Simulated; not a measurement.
Consider the substitution at a C–Ge bond: `[CH3][GeH2][C]#CF` + `O[SiH2]S[SiH2]Cl` → `CO[SiH2]S[SiH2]Cl` + `FC#[C][GeH3]`.

Program: an electronic-structure code. Geometries: PBE0-D4/def2-TZVP. ΔE: electronic, gas phase. CCSD(T)/CBS adds triple-zeta CCSD(T) − MP2 to the extrapolated MP2 energy (def2 sets, frozen cores). Functionals use def2-TZVPP. For Ge outer-core shells are correlated without core-valence functions, which leaves a few kJ/mol of doubt a bond. Scalar relativity is left out up to krypton. Each species was taken in one conformer, which may not be the lowest.

```
             level  ΔE (eV)
           PBE0-D4     0.94
            r2SCAN     0.97
    MP2/def2-TZVPP     1.05
SCS-MP2/def2-TZVPP     0.98
```

Q: What does CCSD(T)/CBS give? (An estimate is asked.)

A: Computed: +0.99 eV. The listed levels differ from it by -0.05, -0.02, 0.06, -0.01 eV.

Largest T1 diagnostic among the species: 0.013.

In def2-TZVPP, CCSD(T) changes the Hartree–Fock value by +0.11 eV (the triples alone add +0.01 eV) and MP2 changes it by +0.19 eV. The D4 term adds −0.05 eV with B3LYP and −0.03 eV with PBE0; it sums over pairs of atoms, weighted by their polarisabilities, and B3LYP, whose exchange is more repulsive, gets the larger term.

B3LYP here is the variant with VWN-RPA as its local correlation; programs differ in this.

CCSD(T)/CBS has its own doubt, a few kJ/mol and more with outer-core shells, so smaller differences from it don't rank the levels.

Wall times of runs on species here (7 to 13 atoms): PBE0-D4/def2-TZVPP single point (4 runs), 1.6 to 6.5 s each on 2 to 4 threads, plus one NVIDIA H100 GPU for one of the runs; PBE0-D4/def2-TZVP vibrational analysis (2 runs), 54 to 80 s each on 2 to 4 threads. They ran on AMD EPYC 7R13 or Intel Xeon 6975P-C. The hosts and some GPUs were shared, and the program was a development build.
